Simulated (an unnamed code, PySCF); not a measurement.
C$_{4}$H$_{12}$O$_{4}$Ti, charge -1, doublet, geometry from GFN2-xTB (such geometries of metal compounds can be far from the true shape) (the multiplicity is a formal guess) (in this run its highest filled SCF level lies above zero, so its values depend strongly on the basis, on diffuse functions most of all). Base run: PySCF with R2SCAN/STO-3G.

Here is a job for PySCF.
```python
from pyscf import gto, scf, dft

mol = gto.M(
    atom='''
Ti    0.27179802    0.05562271    0.12090192
O    -1.53285406    0.13079086    0.45075780
C    -1.77051899    0.62186276    1.72028876
H    -1.36682975    1.64587659    1.84448245
H    -2.86612208    0.66274965    1.90844642
H    -1.31666168   -0.02200378    2.49903315
O     0.89499711   -0.56367486   -1.50491401
C    -0.08054002   -0.94153366   -2.39297733
H    -0.01695421   -0.35071137   -3.33411872
H     0.03295984   -2.01014689   -2.68288216
H    -1.10665287   -0.81078699   -1.98117132
O     0.84319166   -1.17932675    1.34339721
C     0.35023450   -2.41950524    0.99691477
H     0.88840337   -2.84587372    0.12621520
H     0.47941779   -3.12835781    1.84471930
H    -0.73195948   -2.38941582    0.74967231
O     0.75297976    1.81984511    0.16638831
C     0.20327870    2.46616615   -0.92044073
H    -0.87059833    2.21975161   -1.05917070
H     0.27800587    3.56775384   -0.78313377
H     0.73619421    2.21445023   -1.85968177
''',
    basis='sto-3g',
    charge=-1,
    spin=1,
    verbose=4,
)

mf = dft.UKS(mol)
mf.xc = 'r2scan'
mf.kernel()
```

The same geometry, method and basis name were run in the unnamed code and PySCF, at each program's defaults and at the settings that a row names. The base is PySCF at its defaults. Differences at the defaults can come from grids, fitting, cores and function types together.

```tsv
code and settings	ΔE vs base (µEh)	basis functions	E (Eh)	SCF cycles	outcome
PySCF, defaults (exact integrals, its default grid, spherical functions)	0.0	70	-1295.08369	12	converged
unnamed code, defaults (factorised integrals, its default grid, spherical functions)	147	70	-1295.08355	-	converged
PySCF, density fitting with def2-universal-jkfit	-4095	70	-1295.08779	12	converged
PySCF, fine grid	-	-	-	-	cut at the time limit
unnamed code, high accuracy	153	70	-1295.08354	-	converged
```

Open shells are given as the SCF converged; they aren't shown to be the lowest states, and a large step between rows can be another state.
